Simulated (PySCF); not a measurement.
Field gradients from PBE0/pcSseg-1 densities (PySCF, non-relativistic) at GFN2-xTB geometries, isolated species, one conformer each; χzz is the principal value of largest magnitude, with Q(14N) = 0.02044 b, Q(17O) = −0.0256 b. Where η is near 1, a small change in the tensor can flip the sign of χzz. GFN2-xTB bond lengths can be off by several hundredths of an ångström, more for odd bonds, and the gradients follow them. A larger basis could move these couplings by a tenth or more.

(1) Rank these 14N sites by the size of the quadrupole coupling, smallest first.
A. N8 (ring nitrogen) in `[CH3:1][CH2:2][CH2:3][CH2:4][n+:5]1[cH:6][cH:7][n:8]([CH3:9])[cH:10]1`
B. The pyridine-type nitrogen of `CC(C)c1ccpcn1`
C. N4 (silicon-bound nitrogen) in `[CH3:1][CH2:2][Si@@:3]([NH2:4])([SH:5])[NH:6][SiH2:7][CH3:8]`
D. N8 (pyrrole-type nitrogen) in `[CH:1]#[C:2][c:3]1[n:4][n:5][c:6]([CH3:7])[n:8]1[SiH3:9]`
E. N7 (nitrogen bridging silicon atoms) in `[N:1]#[C:2][C@@H:3]1[O:4][CH2:5][SiH2:6][NH:7][Si@H:8]1[NH2:9]`
F. N1 (nitrogen bonded to P and 2 H) in `[NH2:1][P:2]([CH2:3][SiH3:4])[c:5]1[cH:6][cH:7][cH:8][cH:9][n:10]1`

(2) Rank these 17O sites by the size of the quadrupole coupling, smallest first.
A. The cyclic ether oxygen of `N#C[C@@H]1OC[SiH2]N[Si@H]1N`
B. The amide oxygen of `C[C@H](CC#N)CC(N)=O`
C. The ether oxygen of `C=CC1=NNC[C@@H]1OC`

Answers

(1) A (1.979 MHz), D (2.119 MHz), E (3.734 MHz), C (4.447 MHz), F (4.766 MHz), B (5.467 MHz).

(2) B (9.627 MHz), C (12.19 MHz), A (12.96 MHz).

All sites together:

| nucleus | site | Vzz (au) | η | χzz (MHz) |
| --- | --- | --- | --- | --- |
| 14N | the pyridine-type nitrogen of CC(C)c1ccpcn1 | -1.138 | 0.38 | -5.467 |
| 14N | N4 (silicon-bound nitrogen) in [CH3:1][CH2:2][Si@@:3]([NH2:4])([SH:5])[NH:6][SiH2:7][CH3:8] | -0.926 | 0.32 | -4.447 |
| 14N | N8 (pyrrole-type nitrogen) in [CH:1]#[C:2][c:3]1[n:4][n:5][c:6]([CH3:7])[n:8]1[SiH3:9] | -0.441 | 0.69 | -2.119 |
| 14N | N7 (nitrogen bridging silicon atoms) in [N:1]#[C:2][C@@H:3]1[O:4][CH2:5][SiH2:6][NH:7][Si@H:8]1[NH2:9] | -0.777 | 0.43 | -3.734 |
| 14N | N1 (nitrogen bonded to P and 2 H) in [NH2:1][P:2]([CH2:3][SiH3:4])[c:5]1[cH:6][cH:7][cH:8][cH:9][n:10]1 | -0.992 | 0.08 | -4.766 |
| 14N | N8 (ring nitrogen) in [CH3:1][CH2:2][CH2:3][CH2:4][n+:5]1[cH:6][cH:7][n:8]([CH3:9])[cH:10]1 | -0.412 | 0.13 | -1.979 |
| 17O | the ether oxygen of C=CC1=NNC[C@@H]1OC | 2.027 | 0.99 | -12.19 |
| 17O | the cyclic ether oxygen of N#C[C@@H]1OC[SiH2]N[Si@H]1N | -2.155 | 0.94 | 12.96 |
| 17O | the amide oxygen of C[C@H](CC#N)CC(N)=O | -1.600 | 0.01 | 9.627 |

Run times: 8 timed runs behind this (PBE0/pcSseg-1 NMR shielding; inputs of 16 to 25 atoms) needed 31 s to 2.5 min of wall time each (median 72 s), on one thread of various Arm Neoverse processors (where recorded). Some hosts were shared with other jobs, which can slow a run.
